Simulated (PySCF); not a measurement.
These 2 structures share the formula C4H11GaS. Computed with PBE0-D3(BJ)/def2-SVP geometry optimisation, gas phase in PySCF. Energies are electronic, without zero-point or thermal terms, for one conformer each. No frequencies were run at this level. Point groups hold within 0.08 Å.

Question: Order them by energy at this level, lowest first, and give relative energies in kJ/mol.
A. `[CH2:1]=[CH:2][GaH2-:3][S+:4]([CH3:5])[CH3:6]` with C1–C2–Ga3–S4 -94°, C2–Ga3–S4–C5 56°
B. `[H][Ga]([H])([H])<-[S]1CCCC1` (Ga(THT)H3)

Answer: B (0.0), A (95.5).

```json
{"SMILES": "[H][Ga]([H])([H])<-[S]1CCCC1", "E (Eh)": "-2481.02773", "E rel (kJ/mol)": "0.0", "dipole (D)": "5.08", "point group": "C1", "A, B, C (MHz)": "3558, 1014, 981.5"}
{"SMILES": "C=[CH][GaH2-][S+](C)C", "E (Eh)": "-2480.99134", "E rel (kJ/mol)": "95.5", "dipole (D)": "4.41", "point group": "C1", "A, B, C (MHz)": "2260, 1296, 1085"}
```

Cost: two timed runs behind this (PBE0-D3(BJ)/def2-SVP geometry optimisation; inputs of 17 atoms) took 2.2 min of wall time each, on one thread of Arm Neoverse V1 (where recorded). Some hosts were shared with other jobs, which can slow a run.
